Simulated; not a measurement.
Consider the substitution at a C–O bond: `Cc1cccc(O)c1` + NH₃ → `Cc1cccc(N)c1` + H₂O.

Calculated with an electronic-structure code (gas phase, PBE0-D4/def2-TZVP geometries, no zero-point term in ΔE). CCSD(T)/CBS is the MP2 limit (def2-TZVPP, def2-QZVPP) plus CCSD(T) − MP2 in def2-TZVPP, frozen cores. This one scheme is used for every species. DFT in def2-TZVPP. One conformer a species, not always the lowest.

`Cc1cccc(O)c1`:

```xyz
16

C     0.043    2.111   -1.157
C     0.114    0.781   -0.470
C     1.173   -0.091   -0.713
C     1.212   -1.330   -0.097
C     0.205   -1.721    0.770
C    -0.851   -0.854    1.019
O    -1.869   -1.168    1.860
C    -0.893    0.389    0.402
H    -0.511    2.032   -2.097
H     1.039    2.487   -1.395
H    -0.465    2.853   -0.539
H     1.969    0.206   -1.387
H     2.040   -2.003   -0.289
H     0.240   -2.692    1.256
H    -1.719   -2.047    2.221
H    -1.727    1.047    0.617
```

NH₃:

Z-matrix (Å, degrees):
```
N
H 1 1.013
H 1 1.013 2 107.1
H 1 1.013 2 107.1 3 -114.5
```

`Cc1cccc(N)c1`:

```xyz
17

C    -0.052   -1.765   -1.789
C    -0.130   -0.855   -0.601
C    -0.940   -1.172    0.486
C    -1.024   -0.302    1.561
C    -0.311    0.883    1.576
C     0.509    1.215    0.497
N     1.279    2.368    0.521
C     0.588    0.333   -0.581
H    -0.186   -2.808   -1.498
H     0.908   -1.673   -2.301
H    -0.836   -1.525   -2.515
H    -1.502   -2.099    0.488
H    -1.656   -0.551    2.407
H    -0.378    1.553    2.427
H     1.560    2.717   -0.380
H     0.940    3.099    1.125
H     1.231    0.581   -1.421
```

H₂O:

Cartesian coordinates in Å:
```
O 0.045 -0.257 0.289
H -0.189 0.671 0.363
H 0.144 -0.415 -0.652
```

| level | ΔE (eV) |
| --- | --- |
| revPBE-D4 | -0.16 |
| HF/def2-TZVPP | -0.09 |

Task: What does CCSD(T)/CBS give? (An estimate is asked.)

Result: The calculation gave: -0.17 eV. The listed levels differ from it by 0.01, 0.08 eV.

Largest T1 diagnostic among the species: 0.011.

The D4 term adds −0.04 eV with B3LYP and −0.02 eV with PBE0; it sums over pairs of atoms, weighted by their polarisabilities, and B3LYP, whose exchange is more repulsive, gets the larger term. In def2-TZVPP, CCSD(T) changes the Hartree–Fock value by −0.05 eV (the triples alone add −0.00 eV) and MP2 changes it by −0.10 eV.

B3LYP here is the variant with VWN-RPA as its local correlation; programs differ in this.

CCSD(T)/CBS has its own doubt, a few kJ/mol and more with outer-core shells, so smaller differences from it don't rank the levels.

Wall times of runs on species here (3 to 17 atoms): revPBE-D4/def2-TZVPP single point (4 runs), 0.2 to 9.5 s each on 2 threads, plus one NVIDIA H100 GPU for 2 of the runs; PBE-D4/def2-TZVPP single point (4 runs), 0.25 to 14 s each on 2 threads, plus one NVIDIA H100 GPU for 2 of the runs; PBE0-D4/def2-TZVP vibrational analysis (3 runs), 0.8 s to 3.3 min each on 2 threads, plus one NVIDIA H100 GPU for one of the runs; PBE0-D4/def2-TZVP relaxation (4 runs), 0.8 to 32 s each on 2 threads, plus one NVIDIA H100 GPU for 2 of the runs. The processor was AMD EPYC 7R13 (where recorded). Some hosts and some GPUs were shared, so the times are rough. The program was a development build.
